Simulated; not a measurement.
Reactions of C$_{2}$H$_{5}$ClSSi, SMILES `C=C[SiH](S)Cl`.

Isolated molecules relaxed with PBE0-D4/def2-TZVP; ΔE leaves out vibrations. CCSD(T)/CBS adds triple-zeta CCSD(T) − MP2 to the extrapolated MP2 energy (def2 sets, frozen cores). This one scheme is used for every species, atoms too. For atomizations the MP2-based limit and the directly extrapolated one differ by several kJ/mol either way, and by 10 to 25 for some Ge, Se and Sn compounds, so smaller differences from it don't rank the levels. Open shells (•) are unrestricted, without spin–orbit coupling. Spin–orbit coupling would lower the free atoms: a little for C, Cl, S, Si. For Se outer-core shells are correlated without core-valence functions, so the limit isn't a true one: a few kJ/mol of doubt a bond, and 10 to 20 or more in all where bonds break to atoms. Scalar relativity is left out up to krypton. Each species was taken in one conformer, which may not be the lowest.

Problem. Order these by ΔE at CCSD(T)/CBS, lowest first. (Best estimate.)
A. `C=C[SiH](S)Cl` + HCl → `C=C[SiH](Cl)Cl` + H₂S
B. `C=C[SiH](S)Cl` + `O=CN[SiH3]` → `C=CN([SiH3])C=O` + `S[SiH2]Cl`
C. `C=C[SiH](S)Cl` → 2 C• + Cl• + 5 H• + S• + Si•
D. `C=C[SiH](S)Cl` → `C=CS` + `[SiH]Cl`
E. `C=C[SiH](S)Cl` + H₂ → `S[SiH2]Cl` + ethylene
F. `C=C[SiH](S)Cl` + H₂ → `C=C[SiH2]Cl` + H₂S
G. `C=C[SiH](S)Cl` + H₂Se → `S[SiH](Cl)[SeH]` + ethylene

Solution. G (-55.4 kJ/mol), A (-37.4 kJ/mol), E (-8.0 kJ/mol), F (+46.1 kJ/mol), B (+55.4 kJ/mol), D (+308.6 kJ/mol), C (+3663.4 kJ/mol).

Largest T1 diagnostic: 0.015, for `O=CN[SiH3]`.

Wall-clock times of runs on species here (2 to 13 atoms): PBE0-D4/def2-TZVP relaxation (14 runs), 0.15 to 43 s each; PBE0-D4/def2-TZVP vibrational analysis (13 runs), 0.15 s to 2.8 min each. They ran on 2 to 4 threads of various AMD EPYC, Arm Neoverse and Intel Xeon processors (where recorded). Some hosts were shared with other jobs. The program was a development build.
